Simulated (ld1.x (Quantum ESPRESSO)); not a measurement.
u(r) = r·R(r): atom against pseudo-atom (Cm)

Columns: radius, all-electron u(r) and pseudo u(r) of the 7s shell (level -4.57 eV) of curium in the configuration [Xe] 4f14 5d10 5f7 6s2 6p6 6d1 7s2 7p0; PW91, scalar-relativistic, PAW scheme, ld1.x (Quantum ESPRESSO) 7.5.

```csv
r (bohr),all-electron,pseudo
0.145,0.0172,-0.1737
0.290,-0.0726,-0.3280
0.435,0.1540,-0.4464
0.580,0.1348,-0.5181
0.725,-0.0368,-0.5392
0.870,-0.1935,-0.5122
1.015,-0.2698,-0.4453
1.160,-0.2665,-0.3499
1.305,-0.2061,-0.2380
1.450,-0.1129,-0.1202
1.595,-0.0058,-0.0045
1.740,0.1022,0.1044
1.885,0.2033,0.2040
2.030,0.2931,0.2931
2.175,0.3697,0.3697
2.320,0.4330,0.4330
2.465,0.4836,0.4836
2.610,0.5224,0.5224
2.755,0.5508,0.5508
2.900,0.5701,0.5701
3.045,0.5816,0.5816
3.190,0.5865,0.5865
3.335,0.5856,0.5856
3.480,0.5800,0.5800
3.625,0.5705,0.5705
3.770,0.5577,0.5577
```

**Question.** How many radial nodes do the two functions have?

**Answer.** The all-electron 7s function has n − l − 1 = 6 (the table is too coarse to show those close to the nucleus); the pseudo-wave has 1, since 1 lower shell of the same l stays in the valence.

**Question.** At about which radius was the pseudo-wave matched?

**Answer.** 2.10 bohr, where the columns begin to agree (steps of 0.14 bohr).

**Question.** Is the pseudo-wave norm-conserving?

**Answer.** No, it belongs to a PAW set: the norm inside the radius is not constrained, and the difference is carried by the augmentation charge.

Time and hardware: the run behind this took 5.3 s (wall time) on one thread (processor not recorded).
